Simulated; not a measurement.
```yaml
crystal:
  periodic: [false, false, false]
  atoms:
    - {symbol: Co, position_ang: [0.048685, -0.006627, -0.005915]}
    - {symbol: O, position_ang: [0.114162, -1.110073, 1.815388]}
    - {symbol: C, position_ang: [0.124325, -1.991377, 3.290484]}
    - {symbol: H, position_ang: [-0.939021, -2.877589, 3.361058]}
    - {symbol: H, position_ang: [0.033236, -1.148671, 4.387143]}
    - {symbol: H, position_ang: [1.288632, -2.729960, 3.431882]}
    - {symbol: O, position_ang: [-0.032227, 1.099482, -1.824966]}
    - {symbol: C, position_ang: [-0.136501, 1.992963, -3.289047]}
    - {symbol: H, position_ang: [-1.331131, 2.690363, -3.375930]}
    - {symbol: H, position_ang: [-0.060606, 1.163489, -4.396881]}
    - {symbol: H, position_ang: [0.890447, 2.917987, -3.393227]}
basis:
  gaussian: {orbitals: STO-3G}
total_charge: 1
hamiltonian: {xc: {name: r2SCAN50}, dispersion: d3bjatm, pseudopotentials: {relativity: none}}
scf: {lower_state_search: off}
output: {forces: true}
```

```sh
$ dft run in.yaml --threads 4 --pin off --events-out ev --progress --plain --max-ram 8704MiB
```

Output, abridged:

```
Functional definition: r2SCAN50
515 factors; integrals over basis functions are off by at most 7.8e-4 eV
mean field evaluation 1: about -42990.4790 eV, gradient 1.4e2 eV
mean field evaluation 2: about -42811.8168 eV, gradient 1.5e2 eV
mean field evaluation 4: about -42775.9594 eV, gradient 2.1e2 eV
mean field evaluation 8: about -43130.4207 eV, gradient 1.3e2 eV
mean field evaluation 16: about -43367.9185 eV, gradient 2.3e-1 eV
mean field evaluation 32: about -43367.8541 eV, gradient 1.6e-1 eV
a density is far from that of the atoms, so the factors are made again for it
529 factors; integrals over basis functions are off by at most 3.1e-5 eV
mean field -43367.85642298 eV, -1593.7393277555 hartree, gradient 2.7e-6 eV, S^2 0.000000; 0 other end points of the search recorded, 0 dependent functions left out
reference -43367.85642886 eV, -1593.7393279716 hartree; 30, 30 occupied and 14, 14 virtual orbitals, 529 factors
Total energy: -43367.91594886 eV, -1593.7415152913 hartree
Atom 0 at     0.048685    -0.006627    -0.005915 Å, force    -0.253760     0.035605     0.026306 eV/Å
Atom 1 at     0.114162    -1.110073     1.815388 Å, force     0.020850     0.353632    -0.671664 eV/Å
Atom 2 at     0.124325    -1.991377     3.290484 Å, force    -0.100418    -0.901565     1.615463 eV/Å
Atom 3 at    -0.939021    -2.877589     3.361058 Å, force     4.603526     4.200422    -0.908646 eV/Å
Atom 4 at     0.033236    -1.148671     4.387143 Å, force     0.390501    -3.292399    -5.355821 eV/Å
Atom 5 at     1.288632    -2.729960     3.431882 Å, force    -5.040535     3.571593    -1.242542 eV/Å
Atom 6 at    -0.032227     1.099482    -1.824966 Å, force     0.035110    -0.361464     0.670568 eV/Å
Atom 7 at    -0.136501     1.992963    -3.289047 Å, force    -0.187919     0.938902    -1.582868 eV/Å
Atom 8 at    -1.331131     2.690363    -3.375930 Å, force     5.217469    -3.388097     0.975850 eV/Å
Atom 9 at    -0.060606     1.163489    -4.396881 Å, force    -0.285354     3.225506     5.404089 eV/Å
Atom 10 at     0.890447     2.917987    -3.393227 Å, force    -4.399470    -4.382135     1.069265 eV/Å
Dipole moment:     0.002179    -0.000142    -0.000271 e Å
Checks for a lower state left out: stability, starts, cluster_reference, orbital_swaps, neighbouring_geometries, increment
```

It took 6 s on 4 threads of AMD EPYC 9R14 on a shared host.

This restricted singlet of an open-shell metal wasn't tested against broken symmetry or higher spin.

The dipole of an ion depends on the origin.
